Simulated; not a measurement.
Reactions of CH$_{7}$AlSn (`[CH3][SnH2][AlH2]`).

Computed with an electronic-structure code on PBE0-D4/def2-TZVP structures; ΔE is electronic, products minus reactants. CCSD(T)/CBS adds triple-zeta CCSD(T) − MP2 to the extrapolated MP2 energy (def2 sets, frozen cores). This one scheme is used for every species, atoms too. Functionals use def2-TZVPP. B3LYP here is the variant with VWN-RPA as its local correlation; programs differ in this. No spin–orbit coupling; open shells (•) take unrestricted orbitals. Spin–orbit coupling would lower the free atoms: a little for Al, C; strongly for Sn. def2 core potentials past Kr. For Ge, Sn outer-core shells are correlated without core-valence functions, so the limit isn't a true one: a few kJ/mol of doubt a bond, and 10 to 20 or more in all where bonds break to atoms. Scalar relativity is left out up to krypton. Each species was taken in one conformer, which may not be the lowest.

```tsv
reaction	CCSD(T)/CBS(def2) (kJ/mol)
`[CH3][SnH2][AlH2]` → Al• + C• + 7 H• + Sn•	2831
`[CH3][SnH2][AlH2]` + `N=C=O` → `[CH3][SnH2][N]=C=O` + `[AlH3]`	?
`[CH3][SnH2][AlH2]` + `[AlH2][CH2][GeH3]` → `[AlH2][CH]([AlH2])[GeH3]` + `[CH3][SnH3]`	?
`[CH3][SnH2][AlH2]` + H₂O → `[OH][SnH2][AlH2]` + CH₄	?
`[CH3][SnH2][AlH2]` + CH₃OH → `C[O][AlH2]` + `[CH3][SnH3]`	-96
`[CH3][SnH2][AlH2]` + `OBCF` → `[CH3][SnH2][F]` + `OB[CH2][AlH2]`	-151
`[CH3][SnH2][AlH2]` + `BOC=N` → `[CH3][SnH2][O]C=N` + `[BH2][AlH2]`	160
`[CH3][SnH2][AlH2]` + `C=C(O)C(=C)F` → `C=[C](O)[SnH2][AlH2]` + `C=C(C)F`	-6
`[CH3][SnH2][AlH2]` + `CCOC#N` → `CC[O][SnH2][CH3]` + `N#[C][AlH2]`	-129
`[CH3][SnH2][AlH2]` + `NCS` → `[AlH2][NH]CS` + `[CH3][SnH3]`	-65
```

(1) Fill in the missing values. (Estimate.)

Largest T1 diagnostic: 0.018, for Al•.

Results:

(1) The program gave: `[CH3][SnH2][AlH2]` + `N=C=O` → `[CH3][SnH2][N]=C=O` + `[AlH3]`: -15.1 kJ/mol; `[CH3][SnH2][AlH2]` + `[AlH2][CH2][GeH3]` → `[AlH2][CH]([AlH2])[GeH3]` + `[CH3][SnH3]`: +5.6 kJ/mol; `[CH3][SnH2][AlH2]` + H₂O → `[OH][SnH2][AlH2]` + CH₄: -33.9 kJ/mol.

Wall times of runs on species here (3 to 15 atoms): PBE0-D4/def2-TZVPP single point (26 runs), 0.2 to 16 s each on 2 to 4 threads, plus one NVIDIA H100 GPU for 2 of the runs; PBE0-D4/def2-TZVP vibrational analysis (22 runs), 0.8 s to 2.8 min each on 2 to 4 threads, plus one NVIDIA H100 GPU for one of the runs. They ran on various AMD EPYC, Arm Neoverse and Intel Xeon processors (where recorded). Some hosts and some GPUs were shared with other jobs. The program was a development build.
